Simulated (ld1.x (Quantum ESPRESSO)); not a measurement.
# Po TM: all-electron and pseudo phase curves

ld1.x (Quantum ESPRESSO) 7.5 input, shortened:

```
&input
   title='Po', zed=84., rel=1, dft='PBESOL', iswitch=3,
   config='[Xe] 4f14 5d10 6s2 6p4'
 /
 &inputp
   pseudotype=2, tm=.true., lloc=1,
   nlcc=.true., rcore=1.15
 /
2
6S  1  0   2.00   0.00  1.40  1.40  0.0
6P  2  1   4.00   0.00  2.00  2.00  0.0
 &test
   configts(1)='6s2 6p4'
 /
```

The phase is arctan(r·u′/u) with u = r·R(r), unwrapped; energies in Ry, scanned from -3 to 5 Ry. A pole is an energy at which the radial function vanishes at the test radius. The pseudo phase is shifted by a multiple of π to meet the all-electron one at the reference energy, and phase errors are pseudo minus all-electron; the curves can meet again beyond the range given. Levels narrower than the energy grid can be missing from the lists of poles.

```
channel  radius (bohr)  reference energy (Ry)  poles, all-electron  poles, pseudo  unbroken range about the reference energy with phases within 0.05 rad  phase error 1 Ry above the reference energy (rad)
      s           2.20                  -1.25                 1.17           0.80                                                              below 1.2                                             -0.011
      p           2.20                  -0.42                 3.64           3.05                                                              below 3.6                                             -0.015
```

Phases in the p channel:

```tsv
E (Ry)	all-electron	pseudo
-3.00	1.239	1.232
-2.76	1.217	1.211
-2.52	1.192	1.185
-2.28	1.162	1.155
-2.04	1.125	1.118
-1.80	1.078	1.072
-1.56	1.018	1.012
-1.32	0.938	0.933
-1.08	0.829	0.825
-0.84	0.673	0.671
-0.60	0.449	0.448
-0.36	0.138	0.138
-0.12	-0.231	-0.234
0.12	-0.575	-0.582
0.36	-0.836	-0.848
0.60	-1.018	-1.033
0.84	-1.146	-1.163
1.08	-1.237	-1.256
1.32	-1.306	-1.326
1.56	-1.358	-1.381
1.80	-1.400	-1.425
2.04	-1.435	-1.461
2.28	-1.464	-1.492
2.52	-1.488	-1.519
2.76	-1.510	-1.544
3.00	-1.528	-1.566
3.24	-1.545	-1.587
3.48	-1.561	-1.608
3.72	-1.575	-1.628
3.96	-1.589	-1.649
4.20	-1.602	-1.671
4.44	-1.614	-1.695
4.68	-1.626	-1.721
4.92	-1.638	-1.752
```

Timing: the run behind this needed 1.6 s (wall time) on one thread (processor not recorded).
